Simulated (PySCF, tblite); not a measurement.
Isomers of C7H14O2. Calculated harmonic vibrations of the isolated species, GFN2-xTB (tblite), most abundant isotopes, no scaling. Against measured fundamentals such values can be off by several per cent, at times by over 20. One conformer each.

Electronic energies: PBE0/pcSseg-1 single points on the GFN2-xTB geometries (PySCF, gas phase).

```csv
SMILES,"electronic energy, lowest = 0 (kJ/mol)"
COC(C)(OC)C1CC1,206.7
CC(C)[C@@H](C)COC=O,51.3
C=C[C@](C)(COC)OC,242.9
OC[C@@H]1CCCCOC1,128.0
CCC(=O)O[C@@H](C)CC,0.0
CCOC(=O)[C@@H](C)CC,13.8
CCC(=O)[C@@H](C)COC,110.1
```

**Question.** How do GFN2-xTB zero-point energies change the relative energies?

**Answer.** 
```csv
SMILES,ZPE (kJ/mol),of it from modes above 1550 cm⁻¹,electronic (kJ/mol),"with ZPE, lowest = 0 (kJ/mol)",lowest mode (cm⁻¹),rings
CCC(=O)O[C@@H](C)CC,523.2,263.4,0.0,0.0,13,0
CCOC(=O)[C@@H](C)CC,524.7,263.2,13.8,15.2,22,0
CC(C)[C@@H](C)COC=O,526.5,261.8,51.3,54.6,42,0
CCC(=O)[C@@H](C)COC,520.0,260.2,110.1,106.9,39,0
OC[C@@H]1CCCCOC1,533.9,250.0,128.0,138.7,67,1
COC(C)(OC)C1CC1,520.3,253.7,206.7,203.8,85,1
C=C[C@](C)(COC)OC,515.4,260.8,242.9,235.1,53,0
```

The zero-point energies span 18.5 kJ/mol, from `C=C[C@](C)(COC)OC` to `OC[C@@H]1CCCCOC1`. The order is unchanged.

**Question.** And how do the electronic energies of GFN2-xTB itself compare?

**Answer.** `CCC(=O)O[C@@H](C)CC` 0.0; `CCOC(=O)[C@@H](C)CC` 4.3; `CC(C)[C@@H](C)COC=O` 35.9; `CCC(=O)[C@@H](C)COC` 100.5; `OC[C@@H]1CCCCOC1` 69.2; `COC(C)(OC)C1CC1` 131.7; `C=C[C@](C)(COC)OC` 192.4 kJ/mol, lowest = 0. Against the energies above, taken from the same isomer `CCC(=O)O[C@@H](C)CC`, the largest difference is 75.0 kJ/mol.

**Question.** What do entropy and thermal enthalpy add at 298.15 K and 1 bar (rigid rotor, harmonic oscillator, one conformer each)?

**Answer.** 
```json
{"SMILES": "CC(C)[C@@H](C)COC=O", "point group": "C1", "symmetry number": "1", "S (J/(mol K))": "425.2", "H − H(0) (kJ/mol)": "30.95", "ZPE + H − H(0) − TS (kJ/mol)": "430.7"}
{"SMILES": "CCC(=O)[C@@H](C)COC", "point group": "C1", "symmetry number": "1", "S (J/(mol K))": "449.2", "H − H(0) (kJ/mol)": "33.38", "ZPE + H − H(0) − TS (kJ/mol)": "419.4"}
{"SMILES": "OC[C@@H]1CCCCOC1", "point group": "C1", "symmetry number": "1", "S (J/(mol K))": "394.1", "H − H(0) (kJ/mol)": "26.97", "ZPE + H − H(0) − TS (kJ/mol)": "443.4"}
{"SMILES": "COC(C)(OC)C1CC1", "point group": "C1", "symmetry number": "1", "S (J/(mol K))": "417.6", "H − H(0) (kJ/mol)": "31.13", "ZPE + H − H(0) − TS (kJ/mol)": "427.0"}
{"SMILES": "C=C[C@](C)(COC)OC", "point group": "C1", "symmetry number": "1", "S (J/(mol K))": "437.2", "H − H(0) (kJ/mol)": "33.09", "ZPE + H − H(0) − TS (kJ/mol)": "418.2"}
```

Not tabulated: `CCC(=O)O[C@@H](C)CC` (lowest mode only 13 cm⁻¹); `CCOC(=O)[C@@H](C)CC` (lowest mode only 22 cm⁻¹).

Wall-clock times with 23 atoms in the input, where recorded: PBE0/pcSseg-1 NMR shielding in PySCF (7 runs), 32 s to 2.8 min each. They ran on one thread of Arm Neoverse V1 (where recorded). Some hosts were shared, so the times are rough.
